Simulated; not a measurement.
`C[SiH](N)[SeH]` + `[AlH2][CH2][SiH3]` → `[SiH3]C[SeH]` + `C[SiH](N)[AlH2]`  (redistribution)

Calculated with an electronic-structure code (gas phase, PBE0-D4/def2-TZVP geometries, no zero-point term in ΔE). CCSD(T)/CBS is the MP2 limit (def2-TZVPP, def2-QZVPP) plus CCSD(T) − MP2 in def2-TZVPP, frozen cores. Functionals use def2-TZVPP. For Se outer-core shells are correlated without core-valence functions, which leaves a few kJ/mol of doubt a bond. Scalar relativity is left out up to krypton. One conformer a species, not always the lowest.

```
          level  ΔE (kJ/mol)  difference from CCSD(T)/CBS
         PBE-D4        134.8                        -13.1
        PBE0-D4        141.8                         -6.1
        ωB97M-V        153.7                          5.8
            PBE        133.7                        -14.2
 MP2/def2-TZVPP        154.0                          6.1
CCSD/def2-TZVPP        143.2                         -4.7
  HF/def2-QZVPP        150.6                          2.7
 MP2/def2-QZVPP        157.4                          9.5
   HF/CBS(def2)        150.6                          2.7
 CCSD/CBS(def2)        148.8                          0.9
    CCSD(T)/CBS        147.9                            0
```

Largest T1 diagnostic among the species: 0.011.

From PBE to PBE0 (25 % exact exchange), in def2-TZVPP and without D4, ΔE moves by +7.1 kJ/mol.

CCSD(T)/CBS has its own doubt, a few kJ/mol and more with outer-core shells, so smaller differences from it don't rank the levels.

Wall-clock times of runs on species here (9 to 12 atoms): PBE-D4/def2-TZVPP single point (4 runs), 1.6 to 3.3 s each on 2 to 4 threads; B97M-V/def2-TZVPP single point (2 runs), 4.6 to 14 s each on 2 threads; PBE0-D4/def2-TZVP relaxation (4 runs), 10 to 94 s each on 2 to 4 threads; CCSD(T)/def2-TZVPP single point (4 runs), 18 s to 2.7 min each on 2 to 4 threads. They ran on various Arm Neoverse and Intel Xeon processors. The hosts were shared, and the program was a development build.
